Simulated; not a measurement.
The osmium ion Os9+, 67 electrons, occupied as [Kr] 4d10 4f14 5s2 5p5. Method: non-relativistic Kohn-Sham, PBE, spin-polarised, spherical densities, point nucleus; open shells are filled with parallel spins first (spin-orbit coupling, left out, can overturn this in heavy ions); relativity is left out, which matters for an element this heavy; computed with a radial shooting solver on a logarithmic mesh with Libxc functionals.

Normalised radial functions P(r) = r R(r), r in bohr:

r          5s down
0.0007593   0.0331
0.0009966   0.0427
0.001308    0.0547
0.001717    0.0695
0.002254    0.0874
0.002958    0.1084
0.003883    0.1318
0.005097    0.1561
0.00669     0.1780
0.008781    0.1919
0.01153     0.1897
0.01513     0.1607
0.01986     0.0947
0.02607    -0.0125
0.03421    -0.1483
0.04491    -0.2718
0.05895    -0.3126
0.07737    -0.1984
0.1016      0.0758
0.1333      0.3715
0.175       0.4299
0.2297      0.0866
0.3015     -0.4503
0.3957     -0.6518
0.5194     -0.1928
0.6817      0.6232
0.8948      1.1504
1.175       1.0552
1.542       0.5841
2.024       0.1918
2.656       0.0335
3.486       0.0026

5s down: eigenvalue -205.79 eV, 4 radial nodes at r = 0.0254, 0.0951, 0.240, 0.556 bohr, <r> = 1.05 bohr, 90 % of the charge inside 1.48 bohr.

Run time: the run behind this took 0.16 s on one thread (processor not recorded).
